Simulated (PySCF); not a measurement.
Structure from NMR data

Molecular formula: C$_{9}$H$_{10}$O. Simulated spectra:

¹H NMR (600 MHz, computed): δ 7.76 (d, 1H), 7.37 (m, 1H), 7.29 (m, 1H), 7.03 (m, 1H), 6.59 (d, 1H), 5.96 (m, 1H), 5.49 (m, 1H), 3.72 (s, 3H).

¹³C{¹H} NMR (computed): δ 160.5 (C), 138.3 (CH), 134.6 (CH), 129.9 (C), 129.8 (CH), 124.8 (CH), 118.0 (CH2), 112.0 (CH), 53.9 (CH3).

- NMR shieldings at PBE0/pcSseg-1/GIAO
- PBE0-D3(BJ)/def2-SVP structure
- program: PySCF
- one averaged value for each set of equivalent atoms, isolated molecule, single conformer, non-relativistic

Referencing at the same level of theory: ¹H (σref 31.27), ¹³C (σref 184.41) vs TMS.

Problem. Which candidate is it?
A. COc1cccc2c1CC2
B. C=C/C=C(\C)c1ccco1
C. C=Cc1ccccc1OC
D. CC#CC1=CC(OC)=CC1

Solution. C. 

- The formula gives 5 degrees of unsaturation (1 ring in the answer).
- 9 carbon signals for 9 carbons: no two carbons are equivalent.
- Carbon types of the structure: 2 × C, 5 × CH, 1 × CH2, 1 × CH3, which accounts for all hydrogens.
- δC 160.5: aromatic carbon bearing oxygen; an ipso carbon deshielded by its heteroatom.
- δC 138.3: alkene CH; as expected for a trigonal carbon in a double bond.
- δC 134.6, 129.8, 124.8, 112.0: aromatic CH.
- δC 129.9: substituted aromatic carbon.
- δC 118.0: terminal =CH2 carbon; as expected for a trigonal carbon in a double bond.

The others: C=C/C=C(\C)c1ccco1 has carbons computed at 159.5, 145.8, 140.0, 131.1, 131.0, 125.5, 117.3, 112.4, 13.9; CC#CC1=CC(OC)=CC1 would give 5 signals for carbon-bound and other non-exchanging H, not 8; COc1cccc2c1CC2 would give 6 signals for carbon-bound and other non-exchanging H, not 8.

Shifts are as computed. Against solution values, carbons near 30 ppm lie about +2 ppm off and those near 130 ppm about +5 ppm. Of 1211 compounds with measured shifts, 218 miss one by over three times the rms of a fit or turn the order of signals round; such compounds aren't used in these exercises. Multiplicities follow the n + 1 count of equivalent neighbours, as no J values were calculated; m marks all less simple cases, F and P coupling included.

Run times: 4 timed runs behind this (PBE0/pcSseg-1 NMR shielding; inputs of 20 atoms) took 40 to 64 s of wall time each, on one thread of Intel Xeon Platinum 8559C (where recorded). Some hosts were shared, so the times are rough.
